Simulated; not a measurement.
The seaborgium ion Sg2+, 104 electrons, occupied as [Rn] 5f14 6d(3/2: 3, 5/2: 0) 7s1. Calculated with a radial shooting solver on a logarithmic mesh with Libxc functionals: Dirac Kohn-Sham, relativistic LDA (MacDonald-Vosko exchange, VWN5 correlation), spin-unpolarised, spherical densities, finite nucleus; Fermi nuclear charge, rms radius 5.97 fm (estimated from 0.836 A^(1/3) + 0.57 fm).

Spin-orbit splittings of the eigenvalues, e(l+1/2) - e(l-1/2), with zeta = 2 splitting/(2l+1) and mean radii in bohr:

shell  occ.  splitting (eV)  zeta (eV)  <r> j=l-1/2  <r> j=l+1/2
2p        6            7822       5215      0.03548      0.04773
3p        6            1870       1247       0.1098       0.1316
3d       10           343.8      137.5       0.1125       0.1186
4p        6           521.6      347.7       0.2498       0.2906
4d       10           89.56      35.82       0.2826       0.2939
4f       14           25.82      7.378       0.2740       0.2793
5p        6           143.2      95.43       0.5193       0.6029
5d       10           20.94      8.376       0.6475       0.6747
5f       14           3.711      1.060       0.8519       0.8758
6p        6           24.90      16.60        1.185        1.439
6d        3           1.711     0.6844        2.004        2.128

Cost: the calculation behind this needed 0.28 s of wall time on one thread (processor not recorded).
